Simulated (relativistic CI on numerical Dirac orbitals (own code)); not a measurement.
Rf3+: what numerical and physical settings do to a radial Dirac CI calculation

Reference input:

```
atom Rf  Z=104  charge=3  electrons=101
nucleus A=267  rms_radius_fm=5.9532
hamiltonian dirac-coulomb  breit=on  qed=on  c_scale=1
orbitals kli  potential=per-configuration
slater_scale 1
correlation none
mixing on
grid step=0.0125 r_max=80.9
scf mixing=0.4 start=green max_iterations=150 tolerance=2e-08 node_fill=0.05
configurations
  [Rn] 5f14 7s
  [Rn] 5f14 6d
end
```

Computed lowest total energy -38588.86633 Ha, first excitation 2358.8 cm⁻¹, 28 SCF steps. Runs with settings changed; * marks those that are bad on purpose:

```csv
Changed,Outcome,Lowest level,ΔE (Ha),First excitation (cm⁻¹),SCF steps,Message
grid step 0.008,converged,7s ²S1/2,-0.000211,2358.8,27,
QED terms off,converged,7s ²S1/2,-42.8,2740.1,28,
Slater scale 1.2,converged,7s ²S1/2,0,2358.8,28,
node fill of the KLI weights 5 *,converged,7s ²S1/2,1.21,421.5,26,
nuclear radius 59.5324 fm *,converged,6d ²D3/2,964,7881.3,26,
```

With so few configurations and no correlation, terms lie too far apart (by 10 to 50 % near neutrality), their order can be wrong, and levels of other configurations are missing.
